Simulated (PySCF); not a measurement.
A PySCF script (with the pyscf-properties extension) for the NMR shieldings of SMILES C#C[Si@@H]([SeH])C(F)(F)CF, C4H5F3SeSi, on a GFN2-xTB geometry:

```python
import basis_set_exchange as bse
import numpy as np
from pyscf import gto, dft
from pyscf.prop import nmr

atoms = """
C     2.778762   -0.983270   -0.802659
C     1.935781   -0.421191   -0.153546
Si    0.629359    0.458147    0.808370
Se    0.183602    2.510814   -0.086294
C    -0.997259   -0.575414    0.569853
F    -1.776933   -0.410448    1.681258
F    -0.675281   -1.902531    0.559853
C    -1.788684   -0.221618   -0.678540
F    -2.882110   -1.019770   -0.844732
H     3.514917   -1.483816   -1.364280
H     0.901605    0.526860    2.239434
H     1.476733    3.054289    0.210370
H    -2.149429    0.811771   -0.599803
H    -1.151740   -0.344296   -1.561450
"""
names = dict.fromkeys(["C", "Si", "Se", "F", "H"], "pcSseg-1")
basis = {el: gto.basis.parse(bse.get_basis(n, elements=[el], fmt="nwchem")) for el, n in names.items()}
mol = gto.M(atom=atoms, basis=basis, charge=0, verbose=0)
mf = dft.RKS(mol, xc="PBE0")
mf.grids.level = 2
mf.grids.alignment = dft.numint.BLKSIZE   # the property module wants whole blocks of grid points
mf.conv_tol = 1e-9
mf.kernel()

calc = nmr.RKS(mf)   # GIAO
C = mf.mo_coeff
Co = C[:, mf.mo_occ > 0]
resp = mf.gen_response(singlet=True, hermi=2)
def vind(x):   # induced exchange potential for any number of trial vectors
    d = np.einsum("pi,xij,qj->xpq", C, 2 * x.reshape(-1, C.shape[1], Co.shape[1]), Co, optimize=True)
    return np.einsum("xpq,pi,qj->xij", resp(d - d.transpose(0, 2, 1)), C, Co, optimize=True).ravel()
mo1, _ = nmr.rhf.solve_mo1(calc, with_cphf=vind)
sigma = calc.kernel(mo1)
for i, s in enumerate(sigma):   # ppm
    w = np.linalg.eigvalsh((s + s.T) / 2)
    print("%2d %-2s iso %8.1f  s11 %8.1f  s22 %8.1f  s33 %8.1f" % (i, mol.atom_pure_symbol(i), w.mean(), *w))
```

Question: What are the results?

Answer: 
```
 0 C  iso     78.6  s11     -4.8  s22      1.7  s33    238.9
 1 C  iso    100.7  s11      1.1  s22     10.7  s33    290.4
 2 Si iso    385.9  s11    357.6  s22    383.3  s33    417.0
 3 Se iso   2211.5  s11   2024.3  s22   2095.4  s33   2515.0
 4 C  iso     57.8  s11     47.7  s22     50.5  s33     75.3
 5 F  iso    308.9  s11    186.2  s22    325.2  s33    415.3
 6 F  iso    309.4  s11    178.3  s22    318.8  s33    431.1
 7 C  iso    100.7  s11     75.3  s22     83.5  s33    143.1
 8 F  iso    439.6  s11    413.3  s22    439.1  s33    466.5
 9 H  iso     29.4  s11     24.3  s22     24.5  s33     39.3
10 H  iso     26.4  s11     22.9  s22     24.2  s33     32.0
11 H  iso     31.3  s11     20.9  s22     25.3  s33     47.5
12 H  iso     26.8  s11     20.5  s22     26.3  s33     33.5
13 H  iso     26.6  s11     22.2  s22     26.8  s33     30.7
```

These numbers come from an equivalent density-fitted implementation of the same equations, which agrees with the script to about 0.01 ppm for H and up to a few tenths of a ppm for heavy atoms, so last digits may differ.

Relativistic effects, spin–orbit coupling among them, are left out; they matter for Se and for the light atoms bonded to it.

Size and cost of the density-fitted run: 209 basis functions, 76 s wall time on 1 thread of an Arm Neoverse N1, shared host; peak memory 0.95 GiB.
